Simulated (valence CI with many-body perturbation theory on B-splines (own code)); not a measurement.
Results of a calculation; reference values are marked as such.
## Energy levels of Fm L

Method: valence CI with perturbative core correlation (CI+MBPT): five valence electrons over a frozen Dirac-Fock core [Kr] 4d10, a basis of 7 s, 7 p, 7 d, 7 f, 4 g, 2 h functions for each j, with the one-electron correlation potential Σ1, the two-electron term Σ2, the three-electron term Σ3, Breit, model QED; selected CI, second order for the rest, scaled by the run's own slope (own B-spline code, finite nucleus).

The last digits are not significant, and no measured levels were compared; by estimate large intervals hold to a few tenths of a per cent, small ones and those within an open d or f shell to about a per cent. Among the levels kept, up to 920 cm⁻¹ of a level comes from second order outside the variational space, and about a tenth of that is noise between levels of different J, which matters for small intervals. Only levels of the ground parity were solved; by the run's estimate the other parity begins above the list, which can be wrong where configurations are misplaced.

Levels 181 to 194 of 194, with energies above the lowest level, (4f5/2^5) J=5/2. "Leading %" is the weight of the configuration and term that name the level; weights of strongly mixed levels are sums over their largest components and can fall short. In the jj column 3d3/2^4 stands for four electrons in 3d with j = 3/2.

| No. | Configuration | Term | J | E (cm⁻¹) | Leading % | Leading jj | g | Second component |
| --- | --- | --- | --- | --- | --- | --- | --- | --- |
| 181 | 4f⁵ | ²F° | 5/2 | 918800 | 30 | 4f5/2 4f7/2^4 (89 %) | 0.994 | 23 % 4f⁵ ⁴F° |
| 182 | 4f⁵ | ²F° | 7/2 | 924600 | 55 | 4f5/2^2 4f7/2^3 (63 %) | 1.075 | 26 % 4f⁵ ²G° |
| 183 | 4f⁵ | ²G° | 9/2 | 926210 | 50 | 4f5/2 4f7/2^4 (82 %) | 1.065 | 24 % 4f⁵ ²H° |
| 184 | 4f⁵ | ⁴I° | 15/2 | 932610 | 38 | 4f7/2^5 (81 %) | 1.109 | 32 % 4f⁵ ²K° |
| 185 | 4f⁵ | ²G° | 7/2 | 934190 | 39 | 4f5/2 4f7/2^4 (78 %) | 1.060 | 37 % 4f⁵ ²F° |
| 186 | 4f⁵ | ²K° | 13/2 | 939850 | 50 | 4f5/2 4f7/2^4 (92 %) | 1.003 | 34 % 4f⁵ ²I° |
| 187 | 4f⁵ | ²H° | 11/2 | 946880 | 58 | 4f5/2 4f7/2^4 (64 %) | 1.081 | 17 % 4f⁵ ²I° |
| 188 | 4f⁵ | ²D° | 5/2 | 951660 | 60 | 4f5/2^2 4f7/2^3 (62 %) | 1.099 | 25 % 4f⁵ ²F° |
| 189 | 4f⁵ | ²G° | 9/2 | 959040 | 36 | 4f7/2^5 (72 %) | 1.063 | 29 % 4f⁵ ²H° |
| 190 | 4f⁵ | ²D° | 3/2 | 968070 | 47 | 4f7/2^5 (64 %) | 1.045 | 26 % 4f⁵ ²P° |
| 191 | 4f⁵ | ²P° | 1/2 | 985100 | 87 | 4f5/2 4f7/2^4 (89 %) | 0.579 | 13 % 4f⁵ ⁴D° |
| 192 | 4f⁵ | ²H° | 9/2 | 997070 | 43 | 4f5/2 4f7/2^4 (70 %) | 1.015 | 39 % 4f⁵ ²G° |
| 193 | 4f⁵ | ²F° | 7/2 | 999820 | 60 | 4f5/2 4f7/2^4 (61 %) | 1.055 | 28 % 4f⁵ ²G° |
| 194 | 4f⁵ | ²H° | 11/2 | 1015700 | 53 | 4f7/2^5 (64 %) | 1.078 | 14 % 4f⁵ ²I° |

Where two levels of one J and parity lie close, their mixing, g and order are uncertain.

Cost: the calculation behind this needed 4.7 min on one thread of Intel Xeon at 2.3 GHz. The host was shared, so the time is rough.
